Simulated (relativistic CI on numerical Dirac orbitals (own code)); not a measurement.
Fm53+: computed level list

Calculated at this level of theory: Dirac-Coulomb-Breit CI, separate exchange-only KLI orbitals for each configuration, model QED, unscaled Slater integrals (own radial code, finite nucleus).

Configurations in the expansion (outside the closed core [Ar] 3d10): 4s2 4p6 4d10 4f, 4s2 4p6 4d9 4f2, 4s2 4p5 4d10 4f2, 4s2 4p6 4d10 5s, 4s2 4p6 4d10 5p, 4s 4p6 4d10 4f2, 4s2 4p6 4d9 4f 5s, 4s2 4p6 4d10 5d, 4s2 4p6 4d9 4f 5p, 4s2 4p6 4d10 5f, 4s2 4p6 4d10 5g, 4s2 4p5 4d10 4f 5s, 4s2 4p6 4d10 6s, 4s2 4p6 4d10 6p, 4s2 4p6 4d9 4f 5f, 4s2 4p6 4d10 6d, 4s2 4p6 4d10 6f, 4s 4p6 4d10 5s2, 4s2 4p6 4d10 7s, 4s2 4p6 4d10 7p, 4s 4p6 4d10 4f 5p, 4s 4p6 4d10 5p2, 4s2 4p6 4d10 8s, 4p6 4d10 4f3, 4p6 4d9 4f4, 4p5 4d10 4f4, 4p6 4d9 4f3 5s. Double excitations out of closed p, d and f shells are left out; levels of such configurations are missing from the list, as are those of other unlisted configurations, and high levels can miss mixing partners. These lack a partner that the ground configuration has and come out too high: 4s2 4p6 4d9 4f 5p, 4s2 4p5 4d10 4f 5s, 4s2 4p6 4d9 4f 5f.

The lowest level is 4s2 4p6 4d10 4f 2F°_5/2, with 100 % of that term; Hund's rules for 4s2 4p6 4d10 4f give 2F° with J = 5/2, in agreement.

```
No.    Configuration  Term     J   E (eV)    %  Landé g  Lifetime (s)
  1  4s2 4p6 4d10 4f   2F°   5/2    0.000  100    0.848              
  2  4s2 4p6 4d10 4f   2F°   7/2   24.882  100    1.135      1.08e-05
  3      4d9 4f2(3H)    4F   5/2  323.605   37    0.897      1.02e-09
  4      4d9 4f2(3H)    4F   3/2  323.686   86    0.463      3.09e-10
  5      4d9 4f2(3H)    4G   7/2  327.509   35    0.978      3.92e-10
  6      4d9 4f2(3H)    2K  13/2  329.728   45    0.972      7.57e+00
  7      4d9 4f2(3H)    4H   9/2  331.927   32    0.976      1.39e-08
  8      4d9 4f2(1D)    2D   5/2  333.287   24    1.013      1.43e-09
  9      4d9 4f2(3H)    4I  11/2  333.983   31    0.967      2.72e-03
 10      4d9 4f2(3F)    4D   3/2  337.355   36    1.101      1.36e-09
 11      4d9 4f2(3F)    4G   7/2  337.819   33    1.013      8.42e-09
 12      4d9 4f2(3F)    4P   1/2  340.223   56    1.787      8.57e-05
 13      4d9 4f2(3F)    2H   9/2  341.488   30    0.997      3.61e-08
 14      4d9 4f2(3H)    4F   7/2  347.047   41    1.174      8.82e-09
 15      4d9 4f2(3F)    4F   9/2  350.663   43    1.203      1.62e-10
 16      4d9 4f2(3H)    4K  15/2  350.932   70    1.082      9.07e-06
 17      4d9 4f2(3H)    4F   5/2  351.391   46    0.962      6.36e-11
 18      4d9 4f2(1S)    2D   5/2  353.241   27    1.177      3.84e-10
 19      4d9 4f2(3F)    4H  11/2  353.457   50    1.151      1.21e-05
 20      4d9 4f2(1I)    2G   7/2  353.907   37    1.103      2.28e-10
 21      4d9 4f2(3F)    4H  13/2  354.963   39    1.123      1.98e-05
 22      4d9 4f2(3H)    2H   9/2  356.958   45    0.998      5.83e-08
 23      4d9 4f2(1I)    2L  17/2  357.314   67    1.090      9.07e-04
 24      4d9 4f2(3F)    4D   5/2  357.443   34    1.157      1.82e-09
 25      4d9 4f2(3H)    4I  13/2  358.152   41    1.056      7.20e-06
 26      4d9 4f2(1G)    2H  11/2  358.739   34    1.057      1.03e-05
 27      4d9 4f2(3H)    4G   9/2  358.770   51    1.111      2.56e-08
 28      4d9 4f2(1G)    2D   3/2  358.789   59    0.936      2.24e-10
 29      4d9 4f2(3F)    2G   7/2  359.162   29    1.088      2.13e-10
 30      4d9 4f2(3F)    4D   1/2  360.232   45    0.641      2.11e-06
 31      4d9 4f2(3F)    4P   3/2  363.560   42    1.203      6.40e-11
 32      4d9 4f2(3F)    4H  11/2  364.010   57    1.108      7.49e-06
 33      4d9 4f2(3P)    4D   7/2  366.094   33    1.118      1.99e-10
 34      4d9 4f2(1I)    2H   9/2  366.183   41    1.041      1.54e-09
 35      4d9 4f2(1I)    2K  15/2  369.356   52    1.095      7.90e-05
 36      4d9 4f2(1D)    2D   5/2  369.499   35    1.162      3.81e-11
 37      4d9 4f2(3P)    4F   9/2  370.924   41    1.136      1.11e-08
 38      4d9 4f2(1I)    2I  13/2  371.145   55    1.088      4.12e-05
 39      4d9 4f2(1I)    2H  11/2  372.146   50    1.056      1.71e-05
 40      4d9 4f2(3P)    4F   7/2  373.170   50    1.194      2.20e-10
 41      4d9 4f2(3P)    2P   1/2  374.251   44    1.465      5.09e-06
 42      4d9 4f2(3P)    2P   3/2  374.516   32    1.222      8.63e-09
 43      4d9 4f2(3H)    4G   5/2  375.603   39    0.870      1.41e-12
 44      4d9 4f2(3P)    2F   5/2  375.781   40    1.177      3.99e-10
 45      4d9 4f2(3H)    4K  17/2  375.974   67    1.129      6.74e-06
 46      4d9 4f2(3H)    2F   7/2  378.569   54    1.127      2.72e-10
 47      4d9 4f2(3F)    4H  13/2  380.644   52    1.142      5.91e-06
 48      4d9 4f2(1G)    2H  11/2  381.459   50    1.130      3.10e-06
 49      4d9 4f2(1G)    2D   3/2  383.626   34    0.955      1.28e-12
 50      4d9 4f2(1G)    2G   9/2  383.789   52    1.139      9.97e-12
 51      4d9 4f2(1I)    2G   7/2  384.073   46    0.850      7.67e-13
 52      4d9 4f2(1I)    2K  15/2  385.108   47    1.102      5.83e-06
 53      4d9 4f2(1I)    2H  11/2  386.057   47    1.100      3.26e-06
 54      4d9 4f2(3F)    2P   3/2  386.437   41    1.071      3.56e-12
 55      4d9 4f2(3F)    2D   5/2  386.845   46    1.178      9.84e-11
 56      4d9 4f2(1I)    2I  13/2  394.101   44    1.114      4.07e-06
 57      4d9 4f2(1D)    2F   7/2  395.407   50    1.145      2.16e-10
 58      4d9 4f2(1D)    2G   9/2  395.800   43    1.162      1.31e-11
 59      4d9 4f2(3P)    2P   1/2  399.396   56    1.062      3.84e-06
 60      4d9 4f2(1I)    2H   9/2  400.726   34    1.090      1.70e-12
 61      4d9 4f2(1D)    2P   3/2  400.882   40    1.186      5.50e-10
 62      4d9 4f2(3H)    4F   7/2  403.140   27    1.114      1.10e-12
 63      4d9 4f2(3P)    4P   5/2  406.896   33    1.233      1.21e-12
 64      4d9 4f2(3H)    4K  11/2  410.010   64    0.822      2.35e-07
 65      4d9 4f2(1S)    2D   5/2  410.752   68    1.177      8.25e-12
 66      4d9 4f2(1D)    2F   5/2  415.432   49    0.828      8.68e-11
 67      4d9 4f2(3H)    4I   9/2  417.528   46    0.837      8.74e-11
 68      4d9 4f2(3F)    4H   7/2  421.996   54    0.778      2.19e-12
 69      4d9 4f2(3F)    2P   1/2  423.313   59    0.786      2.17e-07
 70      4d9 4f2(3H)    2F   7/2  433.727   26    1.033      8.00e-12
```

Energies count from the lowest computed level; ° marks odd parity; lifetimes are radiative, by E1, M1, E2, M2, E3 decay to levels of this space only. Percentages are summed over parent terms; the parents shown are those of the largest component, closed shells are left out there.

The mean weight of the leading LS term, summed over parents, in these 70 levels is 46 %, and that of the leading jj configuration (from the same eigenvectors) 92 %, so jj coupling describes them better and the LS labels are nominal.

At this charge energies of transitions that change n are usually good to better than 1 %, and those within a shell (Δn = 0) to a few per cent.

LS names give the leading component of a level, which can be under half, so a name can repeat, a term be missing and a line seem to break the LS rules.

Run time: the calculation behind this took 4.5 s (wall time) on one thread of Intel Xeon Platinum 8375C (Ice Lake). The host was shared with other jobs, which can slow a run.
